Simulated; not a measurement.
Ionisation of the americium ion Am+, [Rn] 5f7 7s1, to [Rn] 5f7 as the strength of local exchange is varied. All-electron calculation, scalar-relativistic Kohn-Sham, Slater X-alpha exchange (alpha = 2/3 is LDA exchange), no correlation, spin-polarised, spherical densities, point nucleus; open shells are filled with parallel spins first (spin-orbit coupling, left out, can overturn this in heavy ions). Program: a radial shooting solver on a logarithmic mesh with Libxc functionals.

| alpha | E(Am+) (hartree) | exchange (hartree) | IE (eV) | -e of the level emptied (eV) | <r> of it (bohr) |
|---|---|---|---|---|---|
| 0.667 | -30365.6457 | -475.9184 | 11.824 | 9.128 (7s) | 3.689 |
| 0.763 | -30434.8190 | -545.7226 | 12.406 | 9.737 (7s) | 3.610 |
| 0.773 | -30442.0341 | -553.0125 | 12.468 | 9.802 (7s) | 3.602 |
| 0.802 | -30462.9680 | -574.1731 | 12.647 | 9.992 (7s) | 3.579 |
| 0.958 | -30575.8367 | -688.5080 | 13.640 | 11.049 (7s) | 3.459 |
| 1.017 | -30618.6378 | -731.9719 | 14.026 | 11.464 (7s) | 3.416 |

NIST Atomic Spectra Database: 11.7 +/- 0.4 eV (semi-empirical). The central value is not met in this range of alpha. Open shells are spherical and high-spin; term and fine-structure splittings are not resolved. Spin-orbit splitting is averaged out at the scalar-relativistic level.

Timing: 12 timed runs behind this took 0.46 to 0.57 s of wall time each (median 0.52 s), on one thread (processor not recorded).
